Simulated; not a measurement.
Reactions of ClH5O2SSi2 (`O[SiH](O)S[SiH2]Cl`).

Computed with an electronic-structure code on PBE0-D4/def2-TZVP structures; ΔE is electronic, products minus reactants. CBS: MP2 limit from def2 TZ/QZ plus the TZ coupled-cluster correction, frozen cores. This one scheme is used for every species. Functionals use def2-TZVPP. B3LYP here is the variant with VWN-RPA as its local correlation; programs differ in this. For Ge outer-core shells are correlated without core-valence functions, which leaves a few kJ/mol of doubt a bond. Scalar relativity is left out up to krypton. Each species was taken in one conformer, which may not be the lowest.

| reaction | CCSD/CBS(def2) (kJ/mol) | B3LYP-D4 (kJ/mol) | ωB97M-V (kJ/mol) | PBE-D4 (kJ/mol) |
| --- | --- | --- | --- | --- |
| `O[SiH](O)S[SiH2]Cl` + `S[SiH2]Cl` → `Cl[SiH2]S[SiH2]Cl` + `O[SiH](O)S` | 4 | 3 | 4 | 4 |
| `O[SiH](O)S[SiH2]Cl` + `O[SiH2]F` → `F[SiH2]O[SiH2]Cl` + `O[SiH](O)S` | -52 | -50 | -47 | -31 |
| `O[SiH](O)S[SiH2]Cl` + CH₃NH₂ → `CN[SiH](O)O` + `S[SiH2]Cl` | -2 | 0 | 0 | 10 |
| `O[SiH](O)S[SiH2]Cl` + `F[Si](Cl)(Cl)[GeH3]` → `O[SiH](O)[Si](F)(Cl)Cl` + `Cl[SiH2][S][GeH3]` | 58 | 55 | 63 | 57 |
| `O[SiH](O)S[SiH2]Cl` + `CC=N` → `C/C=N\[SiH2]Cl` + `O[SiH](O)S` | 22 | 16 | 22 | 25 |
| `O[SiH](O)S[SiH2]Cl` + `[OH][AlH2]` → `O[SiH](O)[O][AlH2]` + `S[SiH2]Cl` | -72 | -67 | -66 | -49 |
| `O[SiH](O)S[SiH2]Cl` + `C#C[SiH3]` → `O[SiH](O)C#C[SiH3]` + `S[SiH2]Cl` | 32 | 31 | 34 | 34 |
| `O[SiH](O)S[SiH2]Cl` + `[SiH3]C#[C][GeH3]` → `O[SiH](O)C#C[SiH3]` + `Cl[SiH2][S][GeH3]` | 2 | 1 | 3 | 3 |
| `O[SiH](O)S[SiH2]Cl` + `O[SiH](S)Cl` → `O[SiH](O)S[SiH](O)Cl` + `S[SiH2]Cl` | -2 | -4 | -3 | -4 |
| `O[SiH](O)S[SiH2]Cl` + `F[SiH](F)S` → `F[SiH](F)S[SiH2]Cl` + `O[SiH](O)S` | 5 | 5 | 5 | 6 |

(1) Give the CCSD(T)/CBS values in the same order. (Estimate.)

Largest T1 diagnostic: 0.013, for `C#C[SiH3]`.

## Answers

(1) The program gave: 3, -48, 1, 59, 24, -67, 33, 3, -3, 6 kJ/mol.

Wall times of runs on species here (5 to 12 atoms): PBE-D4/def2-TZVPP single point (22 runs), 0.7 to 14 s each on 2 to 4 threads, plus one NVIDIA H100 GPU for 3 of the runs; PBE0-D4/def2-TZVP vibrational analysis (16 runs), 22 s to 3.2 min each on 2 to 4 threads, plus one NVIDIA H100 GPU for 2 of the runs. They ran on various AMD EPYC and Arm Neoverse processors (where recorded). Some hosts and some GPUs were shared, so the times are rough. The program was a development build.
